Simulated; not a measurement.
The numbers below are computed, except where a source is named.
Question: The mean radii <r> (bohr) of the occupied orbitals of an atom or ion are listed with their occupations. Code: a radial shooting solver on a logarithmic mesh with Libxc functionals. Model: scalar-relativistic Kohn-Sham, PBE, spin-polarised, spherical densities, point nucleus.

| orbital | occ. | <r> |
|---|---|---|
| 1s down | 1 | 0.01119 |
| 1s up | 1 | 0.01119 |
| 2s up | 1 | 0.04696 |
| 2s down | 1 | 0.04696 |
| 2p up | 3 | 0.04577 |
| 2p down | 3 | 0.04577 |
| 3s up | 1 | 0.1219 |
| 3s down | 1 | 0.1218 |
| 3p up | 3 | 0.1295 |
| 3p down | 3 | 0.1295 |
| 3d up | 5 | 0.1187 |
| 3d down | 5 | 0.1187 |
| 4s up | 1 | 0.2609 |
| 4s down | 1 | 0.2609 |
| 4p up | 3 | 0.2875 |
| 4p down | 3 | 0.2875 |
| 4d up | 5 | 0.2969 |
| 4d down | 5 | 0.2968 |
| 4f up | 7 | 0.2849 |
| 4f down | 7 | 0.2849 |
| 5s up | 1 | 0.5235 |
| 5s down | 1 | 0.5231 |
| 5p up | 3 | 0.5978 |
| 5p down | 3 | 0.5973 |
| 5d up | 5 | 0.6813 |
| 5d down | 5 | 0.6811 |
| 6s up | 1 | 1.089 |
| 6s down | 1 | 1.093 |
| 6p up | 3 | 1.316 |
| 6p down | 3 | 1.322 |
| 5f up | 7 | 0.8629 |
| 5f down | 4 | 0.8665 |

Name the element and its charge. Open shells, if any, are filled with parallel spins first.

Answer: Z = 104, rutherfordium, charge +7: Rf7+ in [Rn] 5f11. The 1s radius gives Z: for a bare nucleus <r> = (2 gamma + 1)/(2Z) with gamma = sqrt(1 - (Z/c)^2), 0.01107 bohr for Z = 104, and screening makes it slightly larger (0.01119 here). The occupations add up to 97, and the charge is Z minus that.

Cost: the run behind this took 0.49 s of wall time on one thread (processor not recorded).
